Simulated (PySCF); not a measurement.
## Telling isomers of C8H13ClO apart by NMR

PySCF 2.14 calculation with GFN2-xTB geometry and PBE0/pcSseg-1 with gauge-including orbitals; non-relativistic Hamiltonian, no solvent model, averaged over atoms made equivalent by symmetry, fast rotation or ring inversion, single conformer.

References, each an isolated molecule treated in the same way: TMS for 1H (σ = 31.72 ppm) and 13C (σ = 186.93 ppm). Where no couplings were computed, multiplicities follow the n + 1 count of equivalent neighbours, and m marks all less simple cases (inequivalent or close neighbours, rings, F or P nearby). Shifts are as computed. Against solution values, carbons near 30 ppm lie about +3 ppm off and those near 130 ppm about +5 ppm; carbons on Cl a further +6 ppm. Of 1211 compounds with measured shifts, 218 miss one by over three times the rms of a fit or turn the order of signals round; such compounds aren't used in these exercises. Carbons bonded to Cl come out too deshielded.

(1) Tabulate the signals of `CC(C)[C@H]1C[C@@H](C(=O)Cl)C1`, `C=C[C@@H](C)C(C)(C)C(=O)Cl`, `CC/C=C(/C(=O)Cl)C(C)C` and their relative energies.

(2) What is the quickest way to tell C=C[C@@H](C)C(C)(C)C(=O)Cl from CC/C=C(/C(=O)Cl)C(C)C?

(3) What is the quickest way to tell CC(C)[C@H]1C[C@@H](C(=O)Cl)C1 from CC/C=C(/C(=O)Cl)C(C)C?

(4) What is the quickest way to tell CC(C)[C@H]1C[C@@H](C(=O)Cl)C1 from C=C[C@@H](C)C(C)(C)C(=O)Cl?

## Answers

(1) 
| SMILES | carbon types | δC | δH | E rel. (kcal/mol) |
| --- | --- | --- | --- | --- |
| CC(C)[C@H]1C[C@@H](C(=O)Cl)C1 | 1×C 3×CH 2×CH2 2×CH3 | 186.6, 43.9, 40.8, 37.4, 31.9, 20.9 | 3.24 (m, 1H), 2.41 (m, 2H), 2.04 (m, 2H), 1.51 (m, 1H), 1.18 (m, 1H), 0.84 (d, 6H) | 0.0 |
| C=C[C@@H](C)C(C)(C)C(=O)Cl | 2×C 2×CH 1×CH2 3×CH3 | 192.4, 147.9, 126.6, 56.2, 49.9, 29.3, 19.0, 18.7 | 5.75 (m, 1H), 5.55 (m, 1H), 5.52 (m, 1H), 2.65 (m, 1H), 1.33 (s, 3H), 1.08 (d, 3H), 1.02 (s, 3H) | 4.5 |
| CC/C=C(/C(=O)Cl)C(C)C | 2×C 2×CH 1×CH2 3×CH3 | 176.7, 162.2, 149.4, 33.5, 27.0, 22.2, 15.6 | 7.60 (t, 1H), 2.63 (sept, 1H), 2.35 (m, 2H), 1.26 (d, 6H), 1.14 (t, 3H) | 0.2 |

Energies are electronic energies at PBE0/pcSseg-1 on these geometries, without zero-point or thermal terms, each for the one conformer computed, which needn't be the lowest.

(2) Count the carbon signals: 8 against 7. The first has a terminal =CH2 carbon at 126.6 ppm, the second an allylic sp3 CH2 at 27.0 ppm. Their most deshielded carbons lie at 192.4 and 176.7 ppm. In the proton spectra the most deshielded non-exchanging signals are 5.75 (m, 1H) and 7.60 (t, 1H).

(3) Count the carbon signals: 6 against 7. The first has an sp3 CH α to a carbonyl at 43.9 ppm, the second a β carbon of a C=C–C=O unit (CH) at 162.2 ppm. Their most deshielded carbons lie at 186.6 and 176.7 ppm. In the proton spectra the most deshielded non-exchanging signals are 3.24 (m, 1H) and 7.60 (t, 1H).

(4) Count the carbon signals: 6 against 8. The first has an sp3 CH2 in a ring at 31.9 ppm, the second an alkene CH at 147.9 ppm. Their most deshielded carbons lie at 186.6 and 192.4 ppm. In the proton spectra the most deshielded non-exchanging signals are 3.24 (m, 1H) and 5.75 (m, 1H).

Timing: 3 timed runs behind this (PBE0/pcSseg-1 NMR shielding; inputs of 23 atoms) took 74 s to 3.2 min of wall time each, on one thread of Arm Neoverse V1 (where recorded). Some hosts were shared, so the times are rough.
